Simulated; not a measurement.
The sulfur ion S3+, 13 electrons, occupied as [Ne] 3s2 3p1.

Method: scalar-relativistic Kohn-Sham, Wu-Cohen GGA, spin-unpolarised, spherical densities, finite nucleus; Fermi nuclear charge, rms radius 3.2611 fm; computed with a radial shooting solver on a logarithmic mesh with Libxc functionals.

Energy parts (hartree):
| part | energy |
|---|---|
| total | -396.28136 |
| kinetic | 397.87458 |
| electron-nucleus | -926.02899 |
| Hartree | 155.95826 |
| exchange-correlation | -24.08521 |

Orbitals (lengths in bohr, moments of r in powers of bohr; r(90%) holds 90 % of the orbital's charge):
| orbital | occ. | eigenvalue (hartree) | <1/r> | r(90%) | <r^2> | <r^4> |
|---|---|---|---|---|---|---|
| 1s | 2 | -89.95279 | 15.65 | 0.173 | 0.01265 | 0.0004132 |
| 2s | 2 | -9.30074 | 3.068 | 0.750 | 0.2722 | 0.1343 |
| 2p | 6 | -7.28932 | 2.967 | 0.734 | 0.2428 | 0.1267 |
| 3s | 2 | -1.91990 | 0.9098 | 2.25 | 2.636 | 10.81 |
| 3p | 1 | -1.48090 | 0.8154 | 2.50 | 3.183 | 16.39 |

The highest occupied level is 3p at -40.297 eV. For comparison, the ionisation energy in NIST's Atomic Spectra Database is 47.22 eV (semi-empirical). In exact Kohn-Sham theory the highest level is minus the ionisation energy, but local and semilocal functionals leave it too shallow, through self-interaction and a potential that decays too fast; potentials with the right tail come closer.

Beside tabulated values, note that spin-unpolarised runs miss the spin-polarisation part of the exchange energy of open shells.

Timing: the run behind this took 0.08 s of wall time on one thread (processor not recorded).
